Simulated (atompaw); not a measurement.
# Pseudopotential generation for neodymium: PAW (atompaw), LDA (PW92), scalar-relativistic.

The input file (atompaw 4.2.0.5):

```
Nd 60
LDA-PW scalarrelativistic loggrid 2001 logderivrange -5 5 251
6 6 5 4 0 0
6 0 1
6 1 0
5 2 0
4 3 4
0 0 0
c
c
c
c
v
v
c
c
c
v
v
c
c
v
v
3
3.00 2.70 2.60 2.15
n
n
y
0.3
n
y
-0.2
n
custom polynom vanderbiltortho sinc
bessel
2.70
2.40
2.45
3.00
3.00
3.00
1.20
1.20
PWSCFOUT
UPFDX 0.0125d0 UPFXMIN -7.d0 UPFZMESH 60.d0
END
```

Command:

```bash
atompaw < Nd.input > Nd.log
```

Output (summary file):

```
Completed calculations for Nd (AE)

 Exchange-correlation type: LDA, Perdew-Wang correlation

 Radial integration grid is logarithmic
 r0 =   1.1230283E-04 h =   6.7381698E-03   n =      2001 rmax =   8.0000000E+01

 Scalar relativistic calculation

 AEatom converged in  55 iterations
   nz     =  60.00
   delta  =       4.109415893062E-15

 All Electron Orbital energies:
  n  l      occupancy      energy
  1  0      2.0000000E+00 -3.1873749E+03
  2  0      2.0000000E+00 -5.1598199E+02
  3  0      2.0000000E+00 -1.1224628E+02
  4  0      2.0000000E+00 -2.2638393E+01
  5  0      2.0000000E+00 -3.4268300E+00
  6  0      1.0000000E+00 -6.2104670E-01
  2  1      6.0000000E+00 -4.6151981E+02
  3  1      6.0000000E+00 -9.5069737E+01
  4  1      6.0000000E+00 -1.7008947E+01
  5  1      6.0000000E+00 -2.0718922E+00
  6  1      0.0000000E+00 -3.9522757E-01
  3  2      1.0000000E+01 -7.1182599E+01
  4  2      1.0000000E+01 -9.0061088E+00
  5  2      0.0000000E+00 -5.5349978E-01
  4  3      4.0000000E+00 -5.8186754E-01

 Total energy
   Total                    :   -19233.75529542104050

 ---
 Completed calculations for Nd (SC)

 Exchange-correlation type: LDA, Perdew-Wang correlation

 Radial integration grid is logarithmic
 r0 =   1.1230283E-04 h =   6.7381698E-03   n =      2001 rmax =   8.0000000E+01

 Scalar relativistic calculation

 SCatom converged in   5 iterations
   nz     =  60.00
   delta  =       7.324406150951E-17

 Valence Electron Orbital energies:
  n  l      occupancy      energy
   5  0      2.0000000E+00 -3.4268300E+00
   6  0      1.0000000E+00 -6.2104670E-01
   5  1      6.0000000E+00 -2.0718922E+00
   6  1      0.0000000E+00 -3.9522757E-01
   5  2      0.0000000E+00 -5.5349978E-01
   4  3      4.0000000E+00 -5.8186753E-01

 Total energy
   Total                    :   -19233.75529542374716
   Valence                  :     -522.69692372073700

 PAW parameters:
       lmax =            3
         rc =    3.0056744871783279
        irc =         1514
   rc_shape =    2.7167205624869455
    rc_vloc =    2.6090723931438538
    rc_core =    2.1604511424268815
   Vloc: truncated form - Vps(r)=A.sin(qr)/r for r<rc
   Projector type: polynomial pseudization + Vanderbilt ortho.
   Sinc^2 compensation charge shape zeroed at   2.7167E+00

 Number of basis functions     8
 No.   n  nodes  l      Energy         Cp coeff         Occ
  1    5    4    0   -0.3426830E+01 -0.2153386E+01  0.2000000E+01
  2    6    5    0   -0.6210467E+00 -0.6634373E+02  0.1000000E+01
  3    5    3    1   -0.2071892E+01  0.6911546E+00  0.6000000E+01
  4    6    4    1   -0.3952276E+00  0.4468787E+02  0.0000000E+00
  5    5    2    2   -0.5534998E+00  0.1837885E+03  0.0000000E+00
  6  999    3    2    0.3000000E+00  0.3001711E+00  0.0000000E+00
  7    4    0    3   -0.5818675E+00 -0.1174955E+02  0.4000000E+01
  8  999    1    3   -0.2000000E+00 -0.1000949E+02  0.0000000E+00

 Eigenvalues of overlap operator (in the basis of projectors):
    1        7.87680623E-03
    2        6.01590906E-01
    3        8.41615410E-01
    4        1.28859032E+00
    5        1.14884516E+01
    6        8.55682098E+01
    7        1.29313043E+02
    8        2.11879115E+02

 Orbital leakage outside PAW augmentation regions
   orb  is_core?  %out_of_sphere
   1 0    T           0.00
   2 0    T           0.00
   3 0    T           0.00
   4 0    T           0.00
   5 0    F           0.74
   6 0    F          77.84
   2 1    T           0.00
   3 1    T           0.00
   4 1    T           0.00
   5 1    F           3.56
   6 1    F          91.50
   3 2    T           0.00
   4 2    T           0.00
   5 2    F          38.47
   4 3    F           2.27

 Summary of PAW energies
   Total valence energy     :   -522.69691125763109
   Smooth energy            :     54.27081612089127
   One center               :   -576.96772737852234
   Smooth kinetic           :     49.10684302125065
   Vloc energy              :     12.83035447092890
   Smooth exch-corr         :    -11.67153952993197
   One-center xc            :   -418.47326919688288
```

The run took about 27 s on one core of a shared server CPU.
